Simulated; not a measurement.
Molecular dynamics of ClGe₃H₇

input.yaml

```yaml
crystal:
  periodic: [false, false, false]
  atoms:
    - { symbol: Ge, position_ang: [-0.641491, -0.356314, 0.544013] }
    - { symbol: H, position_ang: [0.461468, -0.589784, 1.652543] }
    - { symbol: Ge, position_ang: [2.005567, 0.270211, 0.229317] }
    - { symbol: H, position_ang: [2.842948, -0.935532, 0.738368] }
    - { symbol: H, position_ang: [2.264707, 0.45085, -1.293253] }
    - { symbol: H, position_ang: [2.444122, 1.550698, 1.003051] }
    - { symbol: Ge, position_ang: [-0.726882, 1.865283, -0.544388] }
    - { symbol: H, position_ang: [-2.196927, 1.999199, -1.025232] }
    - { symbol: H, position_ang: [-0.455635, 2.910586, 0.569252] }
    - { symbol: H, position_ang: [0.222678, 2.07388, -1.751784] }
    - { symbol: Cl, position_ang: [-0.306254, -1.949475, -0.979787] }
basis:
  gaussian: { orbitals: def2-SVP }
hamiltonian:
  xc: pbe
md:
  timestep: 0.5
  n_steps: 200
  ensemble: nve
  temperature: 300.0
  initial_velocities: maxwell_boltzmann
  seed: 4009
```

Launched with:

```bash
$ dft run input.yaml --threads 4 --pin off --max-ram 5120MiB --backend cpu --events-out ev --progress --plain --runs-dir out
```

It starts at the highest image of a converged band, a first-order saddle point between two minima.

Output, in part (one step line in 7, the closing report, with atoms numbered from 0):

```
md step     0: t =     0.00 fs  T =   300.0 K  F+E_penalty+E_count = -182134.71420592 eV  E_kin = 0.349002 eV  conserved = -182134.36520392 eV  (26 SCF iters)
md step     7: t =     3.50 fs  T =   143.8 K  F+E_penalty+E_count = -182134.53110342 eV  E_kin = 0.167248 eV  conserved = -182134.36385591 eV  (27 SCF iters)
md step    14: t =     7.00 fs  T =   151.8 K  F+E_penalty+E_count = -182134.54094873 eV  E_kin = 0.176571 eV  conserved = -182134.36437739 eV  (27 SCF iters)
md step    21: t =    10.50 fs  T =   122.8 K  F+E_penalty+E_count = -182134.50744057 eV  E_kin = 0.142878 eV  conserved = -182134.36456221 eV  (27 SCF iters)
md step    28: t =    14.00 fs  T =   101.7 K  F+E_penalty+E_count = -182134.48231598 eV  E_kin = 0.118280 eV  conserved = -182134.36403564 eV  (27 SCF iters)
md step    35: t =    17.50 fs  T =   213.7 K  F+E_penalty+E_count = -182134.61344931 eV  E_kin = 0.248618 eV  conserved = -182134.36483140 eV  (28 SCF iters)
md step    42: t =    21.00 fs  T =   103.8 K  F+E_penalty+E_count = -182134.48459742 eV  E_kin = 0.120795 eV  conserved = -182134.36380215 eV  (27 SCF iters)
md step    49: t =    24.50 fs  T =   195.6 K  F+E_penalty+E_count = -182134.59236625 eV  E_kin = 0.227531 eV  conserved = -182134.36483533 eV  (27 SCF iters)
md step    56: t =    28.00 fs  T =    78.8 K  F+E_penalty+E_count = -182134.45553827 eV  E_kin = 0.091693 eV  conserved = -182134.36384523 eV  (27 SCF iters)
md step    63: t =    31.50 fs  T =   171.3 K  F+E_penalty+E_count = -182134.56404259 eV  E_kin = 0.199228 eV  conserved = -182134.36481475 eV  (27 SCF iters)
md step    70: t =    35.00 fs  T =   186.0 K  F+E_penalty+E_count = -182134.58067149 eV  E_kin = 0.216435 eV  conserved = -182134.36423604 eV  (27 SCF iters)
md step    77: t =    38.50 fs  T =   207.0 K  F+E_penalty+E_count = -182134.60489306 eV  E_kin = 0.240859 eV  conserved = -182134.36403443 eV  (26 SCF iters)
md step    84: t =    42.00 fs  T =   339.9 K  F+E_penalty+E_count = -182134.76052651 eV  E_kin = 0.395422 eV  conserved = -182134.36510444 eV  (27 SCF iters)
md step    91: t =    45.50 fs  T =   205.7 K  F+E_penalty+E_count = -182134.60299079 eV  E_kin = 0.239324 eV  conserved = -182134.36366661 eV  (25 SCF iters)
md step    98: t =    49.00 fs  T =   264.2 K  F+E_penalty+E_count = -182134.67237905 eV  E_kin = 0.307391 eV  conserved = -182134.36498840 eV  (25 SCF iters)
md step   105: t =    52.50 fs  T =   167.3 K  F+E_penalty+E_count = -182134.55846422 eV  E_kin = 0.194652 eV  conserved = -182134.36381178 eV  (26 SCF iters)
md step   112: t =    56.00 fs  T =   300.8 K  F+E_penalty+E_count = -182134.71444761 eV  E_kin = 0.349895 eV  conserved = -182134.36455292 eV  (25 SCF iters)
md step   119: t =    59.50 fs  T =   325.7 K  F+E_penalty+E_count = -182134.74357314 eV  E_kin = 0.378870 eV  conserved = -182134.36470312 eV  (25 SCF iters)
md step   126: t =    63.00 fs  T =   275.2 K  F+E_penalty+E_count = -182134.68430866 eV  E_kin = 0.320141 eV  conserved = -182134.36416796 eV  (28 SCF iters)
md step   133: t =    66.50 fs  T =   316.5 K  F+E_penalty+E_count = -182134.73285229 eV  E_kin = 0.368201 eV  conserved = -182134.36465112 eV  (25 SCF iters)
md step   140: t =    70.00 fs  T =   240.2 K  F+E_penalty+E_count = -182134.64337290 eV  E_kin = 0.279479 eV  conserved = -182134.36389401 eV  (25 SCF iters)
md step   147: t =    73.50 fs  T =   375.4 K  F+E_penalty+E_count = -182134.80151181 eV  E_kin = 0.436691 eV  conserved = -182134.36482086 eV  (25 SCF iters)
md step   154: t =    77.00 fs  T =   366.2 K  F+E_penalty+E_count = -182134.78999906 eV  E_kin = 0.426018 eV  conserved = -182134.36398156 eV  (25 SCF iters)
md step   161: t =    80.50 fs  T =   469.3 K  F+E_penalty+E_count = -182134.91103139 eV  E_kin = 0.546014 eV  conserved = -182134.36501780 eV  (25 SCF iters)
md step   168: t =    84.00 fs  T =   366.9 K  F+E_penalty+E_count = -182134.79089028 eV  E_kin = 0.426860 eV  conserved = -182134.36403050 eV  (25 SCF iters)
md step   175: t =    87.50 fs  T =   383.0 K  F+E_penalty+E_count = -182134.80981825 eV  E_kin = 0.445578 eV  conserved = -182134.36423992 eV  (25 SCF iters)
md step   182: t =    91.00 fs  T =   443.4 K  F+E_penalty+E_count = -182134.88064890 eV  E_kin = 0.515824 eV  conserved = -182134.36482530 eV  (25 SCF iters)
md step   189: t =    94.50 fs  T =   376.6 K  F+E_penalty+E_count = -182134.80204282 eV  E_kin = 0.438119 eV  conserved = -182134.36392349 eV  (26 SCF iters)
md step   196: t =    98.00 fs  T =   488.2 K  F+E_penalty+E_count = -182134.93290548 eV  E_kin = 0.567953 eV  conserved = -182134.36495243 eV  (25 SCF iters)
md step   200: t =   100.00 fs  T =   440.6 K  F+E_penalty+E_count = -182134.87694674 eV  E_kin = 0.512544 eV  conserved = -182134.36440298 eV  (27 SCF iters)
Total energy: -182134.87698894 eV, -6693.3332738900 hartree
Atom 0 at    -0.880580    -0.447019     0.628776 Å, force     0.483215     0.253608    -0.200892 eV/Å
Atom 1 at     0.997378    -0.105111     1.188886 Å, force    -0.141736    -0.026242    -0.234550 eV/Å
Atom 2 at     2.261255     0.309589     0.231008 Å, force    -0.159193     0.013592    -0.772918 eV/Å
Atom 3 at     3.275131    -0.625874     0.934150 Å, force     0.200275     0.028423    -0.122877 eV/Å
Atom 4 at     2.042152    -0.024700    -1.343061 Å, force     0.129663     0.181425     1.232625 eV/Å
Atom 5 at     2.567902     1.831993     0.469504 Å, force    -0.070685    -0.374174     0.003458 eV/Å
Atom 6 at    -0.743391     1.868002    -0.576421 Å, force    -1.359335    -0.249505    -0.265772 eV/Å
Atom 7 at    -2.254642     2.165607    -1.058455 Å, force     0.540644    -0.140215     0.328841 eV/Å
Atom 8 at    -0.351564     3.112381     0.246132 Å, force     0.086349     0.117873     0.330768 eV/Å
Atom 9 at    -0.008692     2.007929    -1.904179 Å, force     0.465402    -0.084116    -0.465385 eV/Å
Atom 10 at    -0.325898    -1.875543    -1.052614 Å, force    -0.174599     0.279330     0.166700 eV/Å
Dipole moment:     0.372630     0.094757     0.345962 e Å
```

The run went to its last step. The conserved energy stayed within 0.17 meV per atom of its start (net change 0.073 meV per atom), so the integration is sound. A run of 0.1 ps of so small a system gives no equilibrium averages. The orbitals stay closed-shell, which can raise the energy where a bond breaks towards radicals; this wasn't checked here.

Between its relaxed ends the band would form H2–Ge3 and break Ge1–H2, Ge1–Ge3. These pairs go: H2–Ge3 2.27 → 1.64 Å, Ge1–H2 1.58 → 1.99 Å, Ge1–Ge3 2.74 → 3.26 Å. In the last frame they stand as after the step (other bonds may differ from the relaxed reactants and products). These pairs come and go: their bonding changes 5 times, last at 89 of 100 fs, so the outcome isn't settled. It ends as ClGe2H3 + GeH4. Pairs count as bonded within 1.25 times the sum of covalent radii (0.12 Å more for H–H).

Last frame:

```xyz
11
Properties=species:S:1:pos:R:3
Ge -0.881 -0.447 0.629
H 0.997 -0.105 1.189
Ge 2.261 0.310 0.231
H 3.275 -0.626 0.934
H 2.042 -0.025 -1.343
H 2.568 1.832 0.469
Ge -0.743 1.868 -0.576
H -2.255 2.166 -1.058
H -0.352 3.112 0.246
H -0.009 2.008 -1.904
Cl -0.326 -1.875 -1.053
```

Time of the run: 5.8 min on 4 threads of Arm Neoverse V2, with other jobs on the host, peak memory 0.25 GiB.
